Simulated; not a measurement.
Ideal-gas functions of `F[CH2][AlH][F]` at 800 K and 1 bar, from a frequency run at PBE0-D4/def2-TZVP.

Molar mass 80.01 g/mol, point group Cs (symmetry number 1), electronic degeneracy 1, moments of inertia 43.931, 148.168, 189.013 u Å². Harmonic wavenumbers (cm⁻¹, unscaled): 63, 115, 340, 388, 547, 665, 680, 863, 1061, 1244, 1280, 1450, 1956, 3007, 3049.

Use S(trans) = R[1.5 ln M + 2.5 ln T − 1.1517]; rotational temperatures θ = 24.2544 K / I; S(rot) = R[ln(√π/σ · √(T³/θAθBθC)) + 1.5]; for each mode x = 1.438777 ν̃/T, S = R[x/(eˣ − 1) − ln(1 − e⁻ˣ)] and H = RT x/(eˣ − 1); 1 cm⁻¹ = 0.0119627 kJ/mol; R = 8.31446 J/(mol·K).

By hand: the entropy, in J/(mol·K).

Translation 184.0. Rotation: θ = 0.5521, 0.1637, 0.1283 K, giving 119.1. Vibration, mode by mode: 26.43, 21.43, 12.53, 11.47, 8.78, 7.30, 7.14, 5.45, 4.10, 3.16, 3.00, 2.36, 1.14, 0.24, 0.22, in all 114.8. Electronic 0.0. Sum 417.9 J/(mol·K).

By hand: H − E and G − E in kJ/mol, counted from the electronic energy.

Zero-point energy ½ × 16708 × 0.0119627 = 99.9; thermal vibration 43.3; translation, rotation and pV give 4 RT = 26.6. H − E = 169.8 kJ/mol, and G − E = 169.8 − 800 × 417.9/1000 = -164.5 kJ/mol.

Vibration gives 27 % of the entropy, 47.9 J/(mol·K) of it from the modes under 150 cm⁻¹: soft modes count most, and the harmonic formula is weakest for them. The sum counts one conformer and one mirror image; others add a mixing term.

Wall-clock times of runs on this molecule (7 atoms): PBE0-D4/def2-TZVP relaxation, 23 s; PBE0-D4/def2-TZVP vibrational analysis, 79 s. They ran on 2 threads of Arm Neoverse V1. The hosts were shared with other jobs. The program was a development build.
